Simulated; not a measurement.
Reactions of BBrGeH₄, SMILES `[BH2][GeH2][Br]`.

Calculated with an electronic-structure code (gas phase, PBE0-D4/def2-TZVP geometries, no zero-point term in ΔE). CCSD(T)/CBS is the MP2 limit (def2-TZVPP, def2-QZVPP) plus CCSD(T) − MP2 in def2-TZVPP, frozen cores. This one scheme is used for every species. DFT in def2-TZVPP. No spin–orbit coupling; open shells (•) take unrestricted orbitals. For Br, Ge outer-core shells are correlated without core-valence functions, which leaves a few kJ/mol of doubt a bond. Scalar relativity is left out up to krypton. Each species was taken in one conformer, which may not be the lowest.

```csv
reaction,CCSD(T)/CBS(def2) (kJ/mol)
`[BH2][GeH2][Br]` + `OCO[SiH3]` → `BOCO[SiH3]` + `[GeH3][Br]`,?
`[BH2][GeH2][Br]` → BH₃ + `[GeH][Br]`,109
`[BH2][GeH2][Br]` + `BC(C)=N` → `[BH2][GeH2][C](C)=N` + `BBr`,7
`[BH2][GeH2][Br]` + fluoromethane → `F[CH2][GeH2][Br]` + BH₃,23
`[BH2][GeH2][Br]` → `[BH2]`• + `[GeH2][Br]`•,363
```

Fill in the missing values. (Best estimate.)

The calculation gave: `[BH2][GeH2][Br]` + `OCO[SiH3]` → `BOCO[SiH3]` + `[GeH3][Br]`: -153.7 kJ/mol.

Largest T1 diagnostic: 0.015, for `BC(C)=N`.

Wall times of runs on species here: PBE0-D4/def2-TZVP vibrational analysis (12 runs), 1.7 s to 3.5 min each. They ran on 2 to 4 threads of various AMD EPYC and Arm Neoverse processors (where recorded). Some shared hosts; development build.
